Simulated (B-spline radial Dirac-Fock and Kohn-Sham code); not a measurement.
# Elastic scattering of 17.2 keV positrons by neutral fermium

Model: relativistic (Dirac) partial waves in the static field of the Dirac-Fock atom, without polarisation or absorption potentials. Program: a radial B-spline solver.

Input of the calculation (task.json; shells as n, l, electrons):

```json
{"items": [{
  "Z": 100,
  "q": 0,
  "cfg": [[1, 0, 2], [2, 0, 2], [2, 1, 6], [3, 0, 2], [3, 1, 6], [3, 2, 10], [4, 0, 2], [4, 1, 6], [4, 2, 10], [4, 3, 14], [5, 0, 2], [5, 1, 6], [5, 2, 10], [5, 3, 12], [6, 0, 2], [6, 1, 6], [7, 0, 2]],
  "A": 257,
  "rrms": 5.8852,
  "do": "elastic",
  "energies": [[17200.0, 1]],
  "theta": [0, 1, 2, 3, 5, 7, 10, 15, 20, 25, 30, 40, 50, 60, 70, 80, 90, 100, 110, 120, 130, 140, 150, 160, 170, 180]
}]}
```

Command: `python xray2_run.py task.json out`

```
θ (°)  dσ/dΩ (a₀²/sr)
    0             607
    1             338
    2             137
    3            65.4
    5            18.5
    7            6.83
   10            2.33
   15           0.691
   20           0.280
   25           0.137
   30          0.0775
   40          0.0316
   50          0.0156
   60         0.00879
   70         0.00542
   80         0.00361
   90         0.00256
  100         0.00191
  110         0.00150
  120         0.00122
  130         0.00103
  140        0.000905
  150        0.000818
  160        0.000761
  170        0.000730
  180        0.000720
```

The total elastic cross section is 2.82 a₀², the first transport cross section 0.0549 a₀² and the second, weighted with (3/2) sin²θ, 0.120 a₀². The mean deflection is ⟨1 − cos θ⟩ = 0.0195, and 0.30 % of the collisions scatter beyond 90°.

Phase shifts modulo π (rad) for κ = −1 to −5: 1.220, -0.830, -0.080, 0.459, 0.864.
